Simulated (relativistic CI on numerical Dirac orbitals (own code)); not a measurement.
## What each ingredient does to the levels of Lr XII

Base calculation: Dirac-Coulomb-Breit CI, separate exchange-only KLI orbitals for each configuration, model QED, unscaled Slater integrals.

Configurations in the expansion (outside the closed core [Xe] 4f14 5d10 6p6): 5f6 6s2, 5f8, 5f7 6s, 5f5 6s2 7s, 5f4 6s2 7s2, 5f5 6s2 8s, 5f6 7s2. Levels of other configurations are missing.

Variants: (1) one mean potential for all configurations. Shifts of the energy above 5f6 6s2 5D_0, in cm⁻¹, for the lowest level and the first level of each name with at least 55 % of one term (blank where a level changes its place among those of its configuration and J or its character, or is not in the variant):

```csv
Level,Base,Δ(1)
5f6 6s2 5D_0,0.0,0.0
5f6 6s2 7F_2,24529.8,+596.5
5f6 6s2 7F_3,31868.6,+668.4
5f6 6s2 7F_4,37296.3,+690.0
5f6 6s2 7F_0,39098.2,+611.1
5f6 6s2 3O_11,98037.9,+703.3
5f6 6s2 3O_12,100608.1,+697.3
```

At this charge energies of transitions that change n are usually good to better than 1 %, and those within a shell (Δn = 0) to a few per cent. Terms inside the open d or f shell come out 10 to 20 % too wide with unscaled integrals. Levels and lines within the n = 5 or 6 shells can be off by up to 10 % or somewhat more, and those that change n by about 2 %, since core polarisation is missing.

Ionisation energy from the two ground configurations alone: base 220.067 eV. The NIST ASD value (theoretical) is 216 eV.

LS names give the leading component of a level, which can be under half, so a name can repeat, a term be missing and a line seem to break the LS rules.

Of two timed runs behind this, the shorter needed 1.2 s of wall time and the longer 1.4 s, on one thread (processor not recorded).
